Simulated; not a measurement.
The neptunium ion Np+, 92 electrons, occupied as [Rn] 5f4 6d1 7s1.

Calculated with a radial shooting solver on a logarithmic mesh with Libxc functionals: scalar-relativistic Kohn-Sham, Slater X-alpha with alpha = 0.667, spin-polarised, spherical densities, point nucleus; open shells are filled with parallel spins first (spin-orbit coupling, left out, can overturn this in heavy ions).

Energy parts (eV):
total: -782145.43
kinetic: 925472.33
electron-nucleus: -1985179.37
Hartree: 290005.75
exchange: -12444.14

Orbitals (lengths in bohr, moments of r in powers of bohr; <r^-3> diverges for s and p1/2):
orbital  occ.  eigenvalue (eV)  <r^-3>      <r^2>
1s up       1        -119145.4       -  0.0002535
1s down     1        -119145.4       -  0.0002535
2s up       1        -22374.53       -   0.003784
2s down     1        -22374.50       -   0.003784
2p up       3        -18511.29   49740   0.003407
2p down     3        -18511.26   49740   0.003407
3s up       1        -5673.071       -    0.02425
3s down     1        -5672.691       -    0.02425
3p up       3        -4604.381   12110    0.02613
3p down     3        -4603.988   12120    0.02613
3d up       5        -3695.022    1333    0.02177
3d down     5        -3694.702    1333    0.02177
4s up       1        -1458.364       -     0.1118
4s down     1        -1458.065       -     0.1118
4p up       3        -1109.600    3205     0.1310
4p down     3        -1109.321    3205     0.1310
4d up       5        -765.0086   322.0     0.1427
4d down     5        -764.7011   322.0     0.1427
4f up       7        -401.4668   72.26     0.1413
4f down     7        -401.0408   72.27     0.1411
5s up       1        -331.1530       -     0.4762
5s down     1        -329.7091       -     0.4746
5p up       3        -222.5883   770.3     0.6083
5p down     3        -220.7267   775.6     0.6055
5d up       5        -110.2091   63.08     0.8463
5d down     5        -107.8979   63.70     0.8413
6s up       1         -56.0881       -      2.298
6s down     1         -53.3431       -      2.306
6p up       3         -29.9936   124.3      3.567
6p down     3         -27.4337   122.8      3.571
5f up       4         -10.2468   6.160      2.458
7s up       1          -9.6079       -      15.07
6d up       1          -7.8927   4.376      10.06
5f down     0          -7.5428   6.199      2.471
7s down     0          -6.9735       -      16.30
6d down     0          -5.3536   4.367      10.52

The highest occupied level is 6d up at -7.893 eV. For comparison, the ionisation energy in NIST's Atomic Spectra Database is 11.5 eV (semi-empirical). In exact Kohn-Sham theory the highest level is minus the ionisation energy, but local and semilocal functionals leave it too shallow, through self-interaction and a potential that decays too fast; potentials with the right tail come closer. Spin moment in Bohr magnetons: 6. The density falls to 0.001 e/bohr^3 at r = 4.75 bohr.

Cost: the calculation behind this needed 0.29 s of wall time on one thread (processor not recorded).
